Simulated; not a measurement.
C$_{2}$H$_{7}$ClMg: a saddle search.

The input file, in.yaml:

```yaml
crystal:
  periodic: [false, false, false]
  atoms:
    - {symbol: Mg, position_ang: [-1.051400, 1.311500, -0.565000]}
    - {symbol: C, position_ang: [0.836500, 0.258600, -0.079600]}
    - {symbol: C, position_ang: [0.415900, -1.203600, 0.028200]}
    - {symbol: Cl, position_ang: [-2.773600, 0.910900, -1.766100]}
    - {symbol: H, position_ang: [-0.229200, 1.081500, 0.852300]}
    - {symbol: H, position_ang: [-1.069300, 1.500400, 1.645500]}
    - {symbol: H, position_ang: [1.548400, 0.484200, 0.719000]}
    - {symbol: H, position_ang: [1.402200, 0.401900, -1.007500]}
    - {symbol: H, position_ang: [-0.137100, -1.520300, -0.860700]}
    - {symbol: H, position_ang: [-0.225500, -1.362200, 0.900900]}
    - {symbol: H, position_ang: [1.283100, -1.862900, 0.133100]}
basis:
  gaussian: {orbitals: def2-SVP}
magnetization: {spin_polarized: true, initial_magnetization: 1}
hamiltonian: {xc: pbe0, dispersion: d4}
saddle:
  max_steps: 30
  mode_guess:
    - [-0.2099, 0.1131, 0.2193]
    - [-0.0203, 0.0655, 0.2025]
    - [-0.0365, 0.0445, 0.0333]
    - [0.0481, -0.0614, -0.0430]
    - [0.5176, -0.4116, -0.5104]
    - [-0.2155, 0.0494, -0.0956]
    - [0.1190, -0.0379, 0.0475]
    - [-0.1489, 0.1309, 0.1228]
    - [-0.0179, 0.0646, 0.0086]
    - [-0.0153, -0.0142, 0.0158]
    - [-0.0204, 0.0572, -0.0010]
```

Run by:

```bash
dft run in.yaml --threads 4 --pin off --events-out ev --progress --plain --max-ram 9574MiB
```

Output of the program:

```
Error: a molecule whose nuclei and cores have a total charge of 48 cannot have a net charge of 0 together with 1 unpaired electrons
```

Hardware: 4 CPU threads of a Oxide Virtual Turin-like, shared host. Wall time about 0.05 s.


The program refused the input. An even number of electrons needs an even number of unpaired ones, and an odd number an odd one; the charge and spin typed don't fit together.